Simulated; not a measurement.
Results at the PBE0-D4/def2-TZVP geometry: size of the dipole moment (ωB97M-V/def2-TZVPP) 1.01 D; LUMO energy (ωB97M-V/def2-TZVPP) 0.79 eV; HOMO energy (B3LYP/def2-TZVPP) -8.57 eV.

Each molecule was computed in one conformer, which needn't be the lowest.

Which molecule gave them?
A. `CC(C)(C)C[SiH3]`
B. `F[SiH](F)[Si](Cl)(Cl)Cl`
C. `N#C[SiH](F)F`
D. `CS[SiH](Cl)Cl`

B. The others give `CC(C)(C)C[SiH3]`: 0.94, 2.14, -8.18; `N#C[SiH](F)F`: 2.56, 0.71, -10.38; `CS[SiH](Cl)Cl`: 1.27, 1.51, -7.24.

B3LYP here is the variant with VWN-RPA as its local correlation; programs differ in this.

Wall times of runs on species here: PBE0-D4/def2-TZVP vibrational analysis (3 runs), 2 to 8.4 min each. They ran on 2 threads of AMD EPYC 7R13 (where recorded), plus one NVIDIA H100 GPU for one of the runs. Some shared hosts and GPUs; development build.
